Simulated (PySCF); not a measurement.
PySCF was given this input:
```python
from pyscf import gto, scf, dft

mol = gto.Mole()
mol.atom = '''
    F     2.529282   -0.243934   -0.307296
    C     1.239407   -0.405074   -0.224078
    C     0.362090   -1.382000   -0.390721
    C    -0.871561   -0.579725   -0.064962
    F    -1.556118   -0.926496    1.027296
    F    -1.756604   -0.392689   -1.046600
    C     0.155569    0.607324    0.141282
    F    -0.004415    1.636879   -0.701629
    F     0.197517    1.099225    1.387215
'''
mol.basis = 'def2-sv(p)'
mol.charge = 0
mol.spin = 1
mol.verbose = 4
mol.build()

mf = dft.ROKS(mol)
mf.xc = 'r2scan'
mf = mf.density_fit(auxbasis='def2-universal-jkfit')
mf.kernel()
```

**Question.** Predict the number of basis functions from DF-R2SCAN/def2-SV(P) (PySCF).

**Answer.** 126

**Question.** What nuclear repulsion energy does PySCF print for this geometry?

**Answer.** 481.5958 Eh

**Question.** Give the dipole moment at the level DF-R2SCAN/def2-SV(P).

**Answer.** 1.17 D

The dipole moment belongs to the state on which the SCF converged, which isn't shown to be the lowest. The number of basis functions and the nuclear repulsion energy don't depend on the state.
